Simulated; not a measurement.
Cf30+, 68 electrons, occupied as [Xe] 4f14. Method: scalar-relativistic Kohn-Sham, SCAN, spin-polarised, spherical densities, finite nucleus; meta-GGA in the generalised Kohn-Sham scheme; Fermi nuclear charge, rms radius 5.84 fm (estimated from 0.836 A^(1/3) + 0.57 fm); computed with a radial shooting solver on a logarithmic mesh with Libxc functionals. Some entries of the table are withheld. Estimate them.

| orbital | occ. | eigenvalue (hartree) | <r> (bohr) |
|---|---|---|---|
| 1s | 2 | -5016.186 | (1) |
| 2s | 2 | -988.6632 | (2) |
| 2p | 6 | -807.8980 | 0.04934 |
| 3s | 2 | -278.4146 | 0.1341 |
| 3p | 6 | -228.7580 | (3) |
| 3d | 10 | (4) | 0.1277 |
| 4s | 2 | -95.97195 | 0.2871 |
| 4p | 6 | -79.60968 | (5) |
| 4d | 10 | -64.58616 | 0.3200 |
| 4f | 14 | -49.36537 | 0.3077 |
| 5s | 2 | -43.17779 | 0.5583 |
| 5p | 6 | (6) | 0.6096 |

Answer. 
(1) 1s <r> (bohr): 0.01240
(2) 2s <r> (bohr): 0.05196
(3) 3p <r> (bohr): 0.1398
(4) 3d eigenvalue (hartree): -189.7595
(5) 4p <r> (bohr): 0.3109
(6) 5p eigenvalue (hartree): -37.36080

Time and hardware: the run behind this needed 0.3 s of wall time on one thread (processor not recorded).
